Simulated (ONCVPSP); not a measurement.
## Po (Z = 84): what ONCVPSP 4.0.1 does with a changed input

Command:

```bash
oncvpsp.x < Po.dat > Po.out
```

Input:

```
# ATOM AND REFERENCE CONFIGURATION
# atsym  z   nc   nv     iexc    psfile
  Po 84.00   10    5        4      upf
#
#   n    l    f
    1    0    2.00
    2    0    2.00
    2    1    6.00
    3    0    2.00
    3    1    6.00
    3    2   10.00
    4    0    2.00
    4    1    6.00
    4    2   10.00
    4    3   14.00
    5    0    2.00
    5    1    6.00
    5    2   10.00
    6    0    2.00
    6    1    4.00
#
# PSEUDOPOTENTIAL AND OPTIMIZATION
# lmax
    2
#
#   l,   rc,      ep,       ncon, nbas, qcut
    0    1.30    0.00    4    9   11.70
    1    1.50    0.00    4    7    9.10
    2    1.75    0.00    5   10   10.50
#
# LOCAL POTENTIAL
# lloc, lpopt,  rc(5),   dvloc0
    4    4    1.15    0.00
#
# VANDERBILT-KLEINMAN-BYLANDER PROJECTORs
# l, nproj, debl
    0    3    0.80
    1    2    1.30
    2    2    3.90
#
# MODEL CORE CHARGE
# icmod, fcfact, rcfact
    4    0.75    0.00
#
# LOG DERIVATIVE ANALYSIS
# epsh1, epsh2, depsh
   -8.00    5.00    0.04
#
# OUTPUT GRID
# rlmax, drl
    1.00    0.01
#
# TEST CONFIGURATIONS
# ncnf
    4
# nvcnf
#   n    l    f
    5
    5    0    2.00
    5    1    6.00
    5    2   10.00
    6    0    2.00
    6    1    3.00
#
    5
    5    0    2.00
    5    1    6.00
    5    2   10.00
    6    0    2.00
    6    1    2.00
#
    5
    5    0    2.00
    5    1    6.00
    5    2   10.00
    6    0    2.00
    6    1    1.00
#
    5
    5    0    2.00
    5    1    6.00
    5    2    9.00
    6    0    2.00
    6    1    4.00
#
```

This is an input that runs to its end, with one change: rlmax set to 1 bohr.

**Question.** How does the run end?

**Answer.** The program refuses the input: "test_data: must have rlmax>rcmax".

```
ONCVPSP  (Optimized Norm-Conservinng Vanderbilt PSeudopotential)
scalar-relativistic version 4.0.1

test_data: must have rlmax>rcmax
ERROR: test_data found   1 ERROR; stopping
```
